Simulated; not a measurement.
Valence configurations of Sg II (all share [Rn]). Calculated with a radial shooting solver on a logarithmic mesh with Libxc functionals: Dirac Kohn-Sham, PBE, spin-unpolarised, spherical densities, finite nucleus; open shells fill j = l - 1/2 first; Fermi nuclear charge, rms radius 5.97 fm (estimated from 0.836 A^(1/3) + 0.57 fm). Energies are relative to 5f14 6d3 7s2; eigenvalues in eV.

valence	E (eV)	e(5f5/2)	e(5f7/2)	e(6d3/2)	e(7p1/2)	e(7p3/2)
5f14 6d3 7s2	0.000	-39.672	-35.974	-12.394	-	-
5f14 6d2.5 7s2 7p0.5	2.065	-41.227	-37.525	-13.442	-9.055	-
5f13 6d4 7s2	25.645	-45.166	-41.346	-13.623	-	-
5f13 6d3.5 7s2 7p0.5	28.214	-46.769	-42.946	-14.719	-9.305	-
5f14 6d2 7s2 7p1	4.389	-42.804	-39.099	-14.493	-9.581	-
5f13 6d3 7s2 7p1	31.061	-48.390	-44.563	-15.814	-9.840	-
5f12 6d3 7s2 7p2	69.546	-57.358	-53.401	-19.348	-11.110	-
5f13 6d3 7s1 7p2	37.104	-49.470	-45.642	-16.665	-10.350	-
5f14 6d2 7p3	18.861	-45.994	-42.285	-17.014	-11.143	-8.338
5f14 6d3 7s1 7p1	5.469	-40.807	-37.108	-13.286	-9.074	-

NIST lists [Rn] 5f14 6d3 7s2 as the ground configuration; this level of theory agrees among the configurations tried. The energies are those of spherical spin-averaged densities, not of single terms.

Timing: 10 timed runs behind this took 0.16 to 0.18 s of wall time each (median 0.17 s), on one thread (processor not recorded).
